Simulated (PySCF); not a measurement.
# How methods differ on the excitation energy of At²⁺

At²⁺ [Xe] 4f14 5d10 6s2 6p3 (4S) → At²⁺ [Xe] 4f14 5d10 6s2 6p2 6d1 (high-spin determinant), as a difference of total energies. Computed with PySCF 2.14 in aug-cc-pVTZ-PP with ECP60MDF, with scalar relativity through the core potential. Correlated levels: valence: 5s2 5p6 5d10 frozen. The calculations carry no spin-orbit coupling.

```tsv
method	excitation energy (eV)
UHF	14.294
LDA	13.589
PBE	13.435
PBE0	13.758
B3LYP	13.636
BP86	13.474
wB97X	13.954
LC-wPBE	14.111
MP2 (valence)	14.102
SCS-MP2 (valence)	14.114
```

Q: How much does correlation contribute at MP2 (valence)?

A: 14.102 − (14.294) = -0.192 eV, measured against UHF.

Spin-orbit coupling is strong in these open shells (close to jj coupling). The scalar numbers leave it out and a first-order estimate fails, so it can dominate the gap to the real levels.

The promoted electron is Rydberg-like, and one or two diffuse shells describe it only roughly, which tends to raise the upper state.

One determinant can mix LS terms or lose the atom's symmetry, so its energy needn't be that of a pure term.
